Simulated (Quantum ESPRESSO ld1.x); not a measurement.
U I, 92 electrons, occupied as [Rn] 5f3 6d1 7s2. All-electron calculation, non-relativistic Kohn-Sham, LDA (Slater exchange, Perdew-Wang correlation), spin-polarised, spherical densities, point nucleus; open shells are filled with parallel spins first; relativity is left out, which matters for an element this heavy. Program: ld1.x of Quantum ESPRESSO 7.5.

Normalised radial functions P(r) = r R(r), r in bohr:

| r | 6s down | 6p up | 7s down |
|---|---|---|---|
| 0.0005455 | 0.0167 | 0.0002 | 0.0052 |
| 0.0006402 | 0.0194 | 0.0003 | 0.0061 |
| 0.0007573 | 0.0227 | 0.0004 | 0.0071 |
| 0.0008887 | 0.0263 | 0.0006 | 0.0083 |
| 0.001043 | 0.0304 | 0.0008 | 0.0096 |
| 0.001234 | 0.0353 | 0.0011 | 0.0111 |
| 0.001448 | 0.0406 | 0.0015 | 0.0128 |
| 0.001699 | 0.0465 | 0.0021 | 0.0146 |
| 0.00201 | 0.0534 | 0.0029 | 0.0168 |
| 0.002358 | 0.0606 | 0.0039 | 0.0190 |
| 0.002768 | 0.0682 | 0.0053 | 0.0214 |
| 0.003248 | 0.0763 | 0.0072 | 0.0240 |
| 0.003842 | 0.0850 | 0.0098 | 0.0267 |
| 0.004509 | 0.0930 | 0.0130 | 0.0292 |
| 0.005291 | 0.1003 | 0.0173 | 0.0315 |
| 0.006259 | 0.1066 | 0.0231 | 0.0335 |
| 0.007345 | 0.1102 | 0.0302 | 0.0346 |
| 0.008619 | 0.1106 | 0.0392 | 0.0348 |
| 0.0102 | 0.1061 | 0.0508 | 0.0333 |
| 0.01196 | 0.0957 | 0.0642 | 0.0301 |
| 0.01404 | 0.0782 | 0.0798 | 0.0246 |
| 0.01661 | 0.0511 | 0.0982 | 0.0160 |
| 0.01949 | 0.0167 | 0.1167 | 0.0052 |
| 0.02287 | -0.0251 | 0.1346 | -0.0079 |
| 0.02706 | -0.0738 | 0.1500 | -0.0232 |
| 0.03175 | -0.1196 | 0.1577 | -0.0376 |
| 0.03726 | -0.1573 | 0.1544 | -0.0494 |
| 0.04408 | -0.1780 | 0.1340 | -0.0559 |
| 0.05173 | -0.1696 | 0.0950 | -0.0533 |
| 0.0607 | -0.1268 | 0.0359 | -0.0398 |
| 0.07181 | -0.0442 | -0.0431 | -0.0138 |
| 0.08427 | 0.0595 | -0.1231 | 0.0188 |
| 0.09889 | 0.1644 | -0.1895 | 0.0518 |
| 0.116 | 0.2377 | -0.2203 | 0.0747 |
| 0.1373 | 0.2434 | -0.1925 | 0.0763 |
| 0.1611 | 0.1606 | -0.1012 | 0.0501 |
| 0.189 | 0.0023 | 0.0391 | 0.0002 |
| 0.2236 | -0.1925 | 0.1960 | -0.0610 |
| 0.2624 | -0.3268 | 0.2962 | -0.1028 |
| 0.308 | -0.3382 | 0.2961 | -0.1053 |
| 0.3643 | -0.1858 | 0.1659 | -0.0560 |
| 0.4275 | 0.0754 | -0.0521 | 0.0269 |
| 0.5017 | 0.3466 | -0.2860 | 0.1113 |
| 0.5935 | 0.5063 | -0.4443 | 0.1574 |
| 0.6964 | 0.4492 | -0.4343 | 0.1321 |
| 0.8173 | 0.1844 | -0.2488 | 0.0405 |
| 0.9668 | -0.2244 | 0.0812 | -0.0921 |
| 1.135 | -0.6036 | 0.4271 | -0.2020 |
| 1.331 | -0.8572 | 0.7046 | -0.2503 |
| 1.575 | -0.9310 | 0.8526 | -0.2098 |
| 1.848 | -0.8347 | 0.8429 | -0.0901 |
| 2.169 | -0.6411 | 0.7192 | 0.0791 |
| 2.566 | -0.4153 | 0.5282 | 0.2654 |
| 3.011 | -0.2364 | 0.3454 | 0.4118 |
| 3.533 | -0.1155 | 0.1983 | 0.5027 |
| 4.146 | -0.0478 | 0.0991 | 0.5286 |
| 4.905 | -0.0155 | 0.0405 | 0.4895 |
| 5.756 | -0.0043 | 0.0144 | 0.4048 |
| 6.755 | -0.0009 | 0.0042 | 0.2976 |
| 7.99 | -0.0001 | 0.0009 | 0.1877 |
| 9.377 | 0.0000 | 0.0002 | 0.1049 |
| 11 | 0.0000 | 0.0000 | 0.0503 |
| 13.02 | 0.0000 | 0.0000 | 0.0194 |
| 15.27 | 0.0000 | 0.0000 | 0.0065 |

6s down: eigenvalue -35.170 eV, 5 radial nodes at r = 0.0208, 0.0771, 0.189, 0.410, 0.885 bohr, <r> = 1.69 bohr, 90 % of the charge inside 2.41 bohr. 6p up: eigenvalue -22.943 eV, 4 radial nodes at r = 0.0657, 0.181, 0.413, 0.931 bohr, <r> = 1.89 bohr, 90 % of the charge inside 2.73 bohr. 7s down: eigenvalue -3.370 eV, 6 radial nodes at r = 0.0208, 0.0771, 0.189, 0.407, 0.862, 2.02 bohr, <r> = 4.74 bohr, 90 % of the charge inside 6.92 bohr.

Cost: the calculation behind this took 1.7 s of wall time on one thread (processor not recorded).
